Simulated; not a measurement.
Numerical settings for neutral fermium, [Rn] 5f12 7s2. Method: scalar-relativistic Kohn-Sham, PBEsol, spin-polarised, spherical densities, point nucleus; open shells are filled with parallel spins first (spin-orbit coupling, left out, can overturn this in heavy ions); computed with a radial shooting solver on a logarithmic mesh with Libxc functionals. The defaults (mesh step 0.008 in ln r, mesh end at 40 bohr or more with all orbitals vanishing there, Anderson mixing 0.5 over 9 steps, residual threshold near 1e-9 with the energy settled to 1e-9 hartree or 1e-11 of itself, here a cap of 73 iterations) give E = -34725.603 hartree and 7s at -4.036 eV in 16 iterations. Run on one thread of a shared host, so times are rough (Intel(R) Xeon(R) Platinum 8488C): 0.53 s of CPU time, 0.53 s wall, 16 iterations on 2728 mesh points. Changes against that run (0 stands for a change within the tolerance of the run):

setting,iterations,converged,E (mhartree),e(7s) (meV),CPU (s)
mesh step in ln r 0.08,2,no,diverged,-,0.05
mesh step in ln r 0.05,16,yes,+0.71,0,0.11
mesh step in ln r 0.02,16,yes,+0.00317,0,0.23
mesh end (bohr) 8,16,yes,+11.4,+436,0.54
mesh end (bohr) 1,14,level above zero,+4.89e+05,+1.87e+06,0.48
residual threshold 0.001,9,yes,+0.0168,+2.72,0.41
residual threshold 1e-16,73,no,0,0,1.5
mixing 2.5,17,yes,0,0,0.83
"linear mixing, mixing 0.2",73,no,0,0,2.7
"linear mixing, mixing 1",73,no,+7.07e+05,-1.07e+06,10
mixing history 3,19,yes,0,0,0.75
iteration cap 2,2,no,-1.68e+03,-3.91e+03,0.14

Settled on a wrong energy, with an occupied level pushed above zero by the early mesh end: mesh end (bohr) 1 (+489 hartree). Apart from these: settings that end as converged yet miss the energy by more than 1 mhartree: mesh end (bohr) 8 (+0.0114 hartree). A mesh that ends early acts as a hard wall.
